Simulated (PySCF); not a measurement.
## [Tl(OCH3)2]− at several levels of theory

Computed with PySCF 2.14.0 (density fitting, no spin-orbit coupling) at the geometry relaxed with B3LYP:

```xyz
11
[Tl(OCH3)2]− (singlet)
Tl    0.0000    0.0000   -0.4915
O     1.7707    0.0693    0.9405
C     1.8954    0.0622    2.2959
H     2.9025   -0.3108    2.6430
H     1.7993    1.0740    2.7837
H     1.1568   -0.5771    2.8474
O    -1.7707   -0.0693    0.9405
C    -1.8954   -0.0622    2.2959
H    -2.9025    0.3108    2.6430
H    -1.7993   -1.0740    2.7837
H    -1.1568    0.5771    2.8474
```

| level | basis | state | HOMO (eV) | gap (eV) | charge on Tl1 (e) | dipole about the centre of mass (D) | largest force component (eV/Å) |
| --- | --- | --- | --- | --- | --- | --- | --- |
| B3LYP | Tl def2-SVP with ECP60, O def2-SVP, C def2-SVP, H def2-SVP | singlet | -1.03 | 4.39 | 0.15 | 3.65 | 0.02 |
| r2SCAN | the same | singlet | -0.13 | 3.33 | 0.15 | 3.57 | 0.20 |
| B3LYP | Tl def2-TZVP with ECP60, O def2-TZVP, C def2-TZVP, H def2-TZVP | singlet | -1.36 | 4.36 | 0.28 | 4.15 | 0.95 |
| B3LYP | Tl x2c-SVPall, O x2c-SVPall, C x2c-SVPall, H x2c-SVPall | singlet | -1.01 | 4.45 | 0.18 | 3.70 | 0.40 |

Charges are Mulliken's, which hang on the basis. The relaxation used the grid (50, 194), these runs (75, 302) or, all-electron (x2c bases, spin-free X2C Hamiltonian), (99, 590).

**Question.** A further run in the first row's basis gives HOMO (eV) -2.57, gap (eV) 6.92, charge on Tl1 (e) 0.17, dipole about the centre of mass (D) 3.63, largest force component (eV/Å) 0.33. Which level was it?
A. BP86
B. wB97X
C. CAM-B3LYP

**Answer.** C. The others give HOMO -3.51 eV (wB97X); 0.02 eV (BP86).

In the first row's basis the gap widens with exact exchange: 2.9 to 3.3 eV for BP86, r2SCAN (none); 4.4 eV for B3LYP (a fixed share); 6.9 to 8.7 eV for CAM-B3LYP, wB97X (rising or full at long range).

The highest filled level of some runs lies above zero, as often for anions with such functionals and bases.

Cost: 7 timed runs behind this (inputs of 11 atoms) took 6.8 to 43 s of wall time each (median 10 s), on 2 threads of Arm Neoverse V1. The hosts were shared with other jobs.
